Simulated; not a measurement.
Relaxation of SiHCl (multiplicity 1; pre-relaxed with PBE0/def2-TZVP). Method: frozen-core CCSD(T)/def2-TZVP, unrestricted.

Input:
```yaml
crystal:
  periodic: [false, false, false]
  atoms:
    - { symbol: Si, position_ang: [0.155361, -0.042343, 0.80951] }
    - { symbol: H, position_ang: [1.205675, -0.334767, -0.262664] }
    - { symbol: Cl, position_ang: [-1.361036, 0.37711, -0.546845] }
basis:
  gaussian: { orbitals: def2-TZVP }
correlation:
  method: ccsd_t
scf:
  omitted_lower_state_checks: [cluster_reference, increment]
magnetization:
  spin_polarized: true
  initial_magnetization: 0
relax:
  f_tol: 0.004
  max_steps: 150
  escape_saddle: false
```

Output:

```
[...]
10 core orbitals not correlated
reference -20382.16533561 eV, -749.0307605558 hartree; 6, 6 occupied and 64, 64 virtual orbitals, 536 factors
densities: 0.41 GiB planned
second order -7.43637630 eV of doubles, -0.00000000 eV of singles
coupled cluster: 0.29 GiB planned
cycle   1  -8.07470038 eV  change   -6.4e-1 eV  update   7.8e-2  0.35 s
cycle   2  -8.36464436 eV  change   -2.9e-1 eV  update   4.3e-2  0.34 s
cycle   3  -8.45166573 eV  change   -8.7e-2 eV  update   3.3e-2  0.32 s
cycle   4  -8.50083125 eV  change   -4.9e-2 eV  update   2.6e-2  0.31 s
cycle   5  -8.55327724 eV  change   -5.2e-2 eV  update   1.6e-2  0.29 s
cycle   6  -8.57106141 eV  change   -1.8e-2 eV  update   7.2e-3  0.26 s
cycle   7  -8.57410886 eV  change   -3.0e-3 eV  update   2.8e-3  0.28 s
cycle   8  -8.57480004 eV  change   -6.9e-4 eV  update   1.1e-3  0.38 s
cycle   9  -8.57448889 eV  change    3.1e-4 eV  update   4.8e-4  0.42 s
cycle  10  -8.57445343 eV  change    3.5e-5 eV  update   1.7e-4  0.40 s
cycle  11  -8.57452680 eV  change   -7.3e-5 eV  update   6.6e-5  0.40 s
cycle  12  -8.57449738 eV  change    2.9e-5 eV  update   2.4e-5  0.36 s
cycle  13  -8.57449056 eV  change    6.8e-6 eV  update   9.5e-6  0.35 s
cycle  14  -8.57448898 eV  change    1.6e-6 eV  update   3.0e-6  0.34 s
cycle  15  -8.57448970 eV  change   -7.2e-7 eV  update   1.1e-6  0.35 s
cycle  16  -8.57448934 eV  change    3.5e-7 eV  update   5.5e-7  0.36 s
perturbative tasks: 0 of 16320
perturbative tasks: 816 of 16320
perturbative tasks: 1632 of 16320
perturbative tasks: 2448 of 16320
perturbative tasks: 3264 of 16320
perturbative tasks: 4080 of 16320
perturbative tasks: 4896 of 16320
perturbative tasks: 5712 of 16320
perturbative tasks: 6528 of 16320
perturbative tasks: 7344 of 16320
perturbative tasks: 8160 of 16320
perturbative tasks: 8976 of 16320
perturbative tasks: 9792 of 16320
perturbative tasks: 10608 of 16320
perturbative tasks: 11424 of 16320
perturbative tasks: 12240 of 16320
perturbative tasks: 13056 of 16320
perturbative tasks: 13872 of 16320
perturbative tasks: 14688 of 16320
perturbative tasks: 15504 of 16320
perturbative correction -0.36757065 eV, -0.0135079721 hartree
the calculation of the forces begins
relax step   4: F+E_penalty+E_count = -20391.10739560 eV  Δ(F+E_penalty+E_count) = -2.842e-5 eV  max|allowed force component| = 5.392e-3 eV/Å  Δτ_max = 0.0015 Å  (33 SCF iters, accepted)
these checks for a lower state are left out or cut short: starts, cluster_reference, orbital_swaps, neighbouring_geometries, increment
integrals: 0.09 GiB planned
536 factors; integrals over basis functions are off by at most 2.2e-4 eV
mean field: 0.17 GiB planned
mean field evaluation 64: about -20382.1653 eV, gradient 6.3e-6 eV
mean field -20382.16529263 eV, -749.0307589764 hartree, gradient 6.3e-6 eV, S^2 0.293313; 0 other end points of the search recorded, 0 dependent functions left out
10 core orbitals not correlated
reference -20382.16529263 eV, -749.0307589764 hartree; 6, 6 occupied and 64, 64 virtual orbitals, 536 factors
densities: 0.41 GiB planned
second order -7.43639499 eV of doubles, -0.00000000 eV of singles
coupled cluster: 0.29 GiB planned
cycle   1  -8.07472707 eV  change   -6.4e-1 eV  update   7.8e-2  0.27 s
cycle   2  -8.36466247 eV  change   -2.9e-1 eV  update   4.3e-2  0.26 s
cycle   3  -8.45171663 eV  change   -8.7e-2 eV  update   3.3e-2  0.25 s
cycle   4  -8.50086927 eV  change   -4.9e-2 eV  update   2.6e-2  0.28 s
cycle   5  -8.55330368 eV  change   -5.2e-2 eV  update   1.6e-2  0.33 s
cycle   6  -8.57108985 eV  change   -1.8e-2 eV  update   7.2e-3  0.37 s
cycle   7  -8.57413781 eV  change   -3.0e-3 eV  update   2.8e-3  0.38 s
cycle   8  -8.57482922 eV  change   -6.9e-4 eV  update   1.1e-3  0.37 s
cycle   9  -8.57451880 eV  change    3.1e-4 eV  update   4.8e-4  0.34 s
cycle  10  -8.57448289 eV  change    3.6e-5 eV  update   1.7e-4  0.36 s
cycle  11  -8.57455635 eV  change   -7.3e-5 eV  update   6.6e-5  0.37 s
cycle  12  -8.57452723 eV  change    2.9e-5 eV  update   2.4e-5  0.34 s
cycle  13  -8.57452062 eV  change    6.6e-6 eV  update   9.5e-6  0.35 s
cycle  14  -8.57451866 eV  change    2.0e-6 eV  update   3.0e-6  0.32 s
cycle  15  -8.57451939 eV  change   -7.3e-7 eV  update   1.1e-6  0.36 s
cycle  16  -8.57451910 eV  change    2.9e-7 eV  update   5.4e-7  0.37 s
perturbative tasks: 0 of 16320
perturbative tasks: 816 of 16320
perturbative tasks: 1632 of 16320
perturbative tasks: 2448 of 16320
perturbative tasks: 3264 of 16320
perturbative tasks: 4080 of 16320
perturbative tasks: 4896 of 16320
perturbative tasks: 5712 of 16320
perturbative tasks: 6528 of 16320
perturbative tasks: 7344 of 16320
perturbative tasks: 8160 of 16320
perturbative tasks: 8976 of 16320
perturbative tasks: 9792 of 16320
perturbative tasks: 10608 of 16320
perturbative tasks: 11424 of 16320
perturbative tasks: 12240 of 16320
perturbative tasks: 13056 of 16320
perturbative tasks: 13872 of 16320
perturbative tasks: 14688 of 16320
perturbative tasks: 15504 of 16320
perturbative correction -0.36758473 eV, -0.0135084898 hartree
the calculation of the forces begins
relax step   5: F+E_penalty+E_count = -20391.10739647 eV  Δ(F+E_penalty+E_count) = -8.674e-7 eV  max|allowed force component| = 1.918e-3 eV/Å  Δτ_max = 0.0002 Å  (27 SCF iters, accepted)
these checks for a lower state are left out or cut short: cluster_reference, increment
integrals: 0.09 GiB planned
536 factors; integrals over basis functions are off by at most 2.2e-4 eV
mean field: 0.17 GiB planned
mean field -20382.16529263 eV, -749.0307589764 hartree, gradient 6.3e-6 eV, S^2 0.293313; 5 other end points of the search recorded, 0 dependent functions left out
10 core orbitals not correlated
reference -20382.16529263 eV, -749.0307589764 hartree; 6, 6 occupied and 64, 64 virtual orbitals, 536 factors
densities: 0.41 GiB planned
second order -7.43639499 eV of doubles, -0.00000000 eV of singles
coupled cluster: 0.29 GiB planned
cycle   1  -8.07472707 eV  change   -6.4e-1 eV  update   7.8e-2  0.35 s
cycle   2  -8.36466247 eV  change   -2.9e-1 eV  update   4.3e-2  0.34 s
cycle   3  -8.45171663 eV  change   -8.7e-2 eV  update   3.3e-2  0.29 s
cycle   4  -8.50086926 eV  change   -4.9e-2 eV  update   2.6e-2  0.31 s
cycle   5  -8.55330370 eV  change   -5.2e-2 eV  update   1.6e-2  0.29 s
cycle   6  -8.57108986 eV  change   -1.8e-2 eV  update   7.2e-3  0.30 s
cycle   7  -8.57413778 eV  change   -3.0e-3 eV  update   2.8e-3  0.31 s
cycle   8  -8.57482924 eV  change   -6.9e-4 eV  update   1.1e-3  0.29 s
cycle   9  -8.57451880 eV  change    3.1e-4 eV  update   4.8e-4  0.29 s
cycle  10  -8.57448284 eV  change    3.6e-5 eV  update   1.7e-4  0.28 s
cycle  11  -8.57455637 eV  change   -7.4e-5 eV  update   6.6e-5  0.28 s
cycle  12  -8.57452724 eV  change    2.9e-5 eV  update   2.4e-5  0.30 s
cycle  13  -8.57452064 eV  change    6.6e-6 eV  update   9.5e-6  0.30 s
cycle  14  -8.57451868 eV  change    2.0e-6 eV  update   3.0e-6  0.29 s
cycle  15  -8.57451941 eV  change   -7.4e-7 eV  update   1.1e-6  0.30 s
cycle  16  -8.57451912 eV  change    3.0e-7 eV  update   5.4e-7  0.31 s
perturbative tasks: 0 of 16320
perturbative tasks: 816 of 16320
perturbative tasks: 1632 of 16320
perturbative tasks: 2448 of 16320
perturbative tasks: 3264 of 16320
perturbative tasks: 4080 of 16320
perturbative tasks: 4896 of 16320
perturbative tasks: 5712 of 16320
perturbative tasks: 6528 of 16320
perturbative tasks: 7344 of 16320
perturbative tasks: 8160 of 16320
perturbative tasks: 8976 of 16320
perturbative tasks: 9792 of 16320
perturbative tasks: 10608 of 16320
perturbative tasks: 11424 of 16320
perturbative tasks: 12240 of 16320
perturbative tasks: 13056 of 16320
perturbative tasks: 13872 of 16320
perturbative tasks: 14688 of 16320
perturbative tasks: 15504 of 16320
perturbative correction -0.36758474 eV, -0.0135084899 hartree
the calculation of the forces begins
mean field evaluation 96: about -20382.1653 eV, gradient 6.3e-6 eV
Total energy: -20391.10739649 eV, -749.3593752319 hartree
Atom 0 at     0.159889    -0.043604     0.804100 Å, force    -0.000285     0.000077    -0.001918 eV/Å
Atom 1 at     1.209782    -0.335901    -0.256487 Å, force    -0.000806     0.000224     0.000897 eV/Å
Atom 2 at    -1.369672     0.379505    -0.547611 Å, force     0.001091    -0.000302     0.001021 eV/Å
Dipole moment:     0.190003    -0.052629     0.093273 e Å
Checks for a lower state left out: cluster_reference, increment
```

Vibrations at the relaxed geometry, end of the output:

```
perturbative tasks: 4080 of 16320
perturbative tasks: 4896 of 16320
perturbative tasks: 5712 of 16320
perturbative tasks: 6528 of 16320
perturbative tasks: 7344 of 16320
perturbative tasks: 8160 of 16320
perturbative tasks: 8976 of 16320
perturbative tasks: 9792 of 16320
perturbative tasks: 10608 of 16320
perturbative tasks: 11424 of 16320
perturbative tasks: 12240 of 16320
perturbative tasks: 13056 of 16320
perturbative tasks: 13872 of 16320
perturbative tasks: 14688 of 16320
perturbative tasks: 15504 of 16320
perturbative correction -0.36763300 eV, -0.0135102634 hartree
the calculation of the forces begins
Total energy: -20391.10739652 eV, -749.3593752332 hartree
Atom 0 at     0.159889    -0.043604     0.804099 Å, force    -0.000285     0.000077    -0.001918 eV/Å
Atom 1 at     1.209782    -0.335901    -0.256487 Å, force    -0.000806     0.000224     0.000897 eV/Å
Atom 2 at    -1.369671     0.379505    -0.547611 Å, force     0.001091    -0.000302     0.001021 eV/Å
Dipole moment:     0.190003    -0.052629     0.093273 e Å
Vibrations: 525.66 830.50 2058.38 cm⁻¹, zero-point energy 0.211674 eV
Checks for a lower state left out: cluster_reference, increment
```

Outcome: the intended bonds are there, in a shape that is bent, 95°; minimum. <S²> of the reference determinant is 0.29 against 0.00 for a pure state. The T1 diagnostic is 0.067, a warning sign for a single-reference method. No other multiplicity that converged ends lower. Bonds are judged by distance (1.2 times the sum of covalent radii, 1.32 for bridging hydrogen, 1.5 where pieces are held stiffly; atoms across a flat four-ring of two O, N, S or halogen bridges, and doubly bridged s-block atoms, are not joined).
